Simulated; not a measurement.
Input (CCSD(T,full)/cc-pwCVTZ):
A basis named .json is the Basis Set Exchange file of that set.

Input:
```yaml
crystal:
  periodic: [false, false, false]
  atoms:
    - {symbol: F, position_ang: [1.61414177, -0.75939650, -0.00912198]}
    - {symbol: C, position_ang: [0.70663291, 0.38027081, -0.03316302]}
    - {symbol: C, position_ang: [-0.52663378, -0.12917789, 0.01840335]}
    - {symbol: F, position_ang: [-1.63954444, 0.72176293, 0.01129491]}
    - {symbol: H, position_ang: [-0.85137075, -1.16785533, 0.06900167]}
basis:
  gaussian:
    orbitals: cc-pwCVTZ.json
total_charge: -1
magnetization: {spin_polarized: false}
correlation: {method: ccsd_t, frozen_orbitals: {C: 0, F: 0, H: 0}}
```

End of the output:

```
integrals: 0.64 GiB planned
1131 factors; integrals over basis functions are off by at most 9.4e-4 eV
mean field: 0.57 GiB planned
mean field evaluation 1: about -7486.7349 eV, gradient 2.6e1 eV
mean field evaluation 2: about -7486.7427 eV, gradient 2.6e1 eV
mean field evaluation 4: about -7488.3667 eV, gradient 3.2e0 eV
mean field evaluation 8: about -7488.4091 eV, gradient 1.3e-1 eV
mean field evaluation 16: about -7488.3965 eV, gradient 1.0e0 eV
mean field -7488.40920070 eV, -275.1939622995 hartree, gradient 4.8e-6 eV, S^2 0.000000; 0 other end points of the search recorded, 0 dependent functions left out
reference -7488.40920070 eV, -275.1939622995 hartree; 16, 16 occupied and 170, 170 virtual orbitals, 1131 factors
second order -28.21657869 eV of doubles, -0.00000000 eV of singles
coupled cluster: 1.56 GiB planned
cycle   1  -27.98767775 eV  change    2.3e-1 eV  update   1.0e-1
cycle   2  -28.53992520 eV  change   -5.5e-1 eV  update   3.3e-2
cycle   3  -28.67651003 eV  change   -1.4e-1 eV  update   1.8e-2
cycle   4  -28.65478168 eV  change    2.2e-2 eV  update   5.1e-3
cycle   5  -28.65066956 eV  change    4.1e-3 eV  update   2.4e-3
cycle   6  -28.65337959 eV  change   -2.7e-3 eV  update   9.7e-4
cycle   7  -28.65270703 eV  change    6.7e-4 eV  update   3.8e-4
cycle   8  -28.65246344 eV  change    2.4e-4 eV  update   1.5e-4
cycle   9  -28.65255902 eV  change   -9.6e-5 eV  update   6.4e-5
cycle  10  -28.65256487 eV  change   -5.9e-6 eV  update   2.6e-5
perturbative correction -0.94728825 eV, -0.0348122010 hartree
Total energy: -7518.00905382 eV, -276.2817368382 hartree
```

It need not be the lowest isomer of its formula. Whether it binds its extra electron was not tested at this geometry.
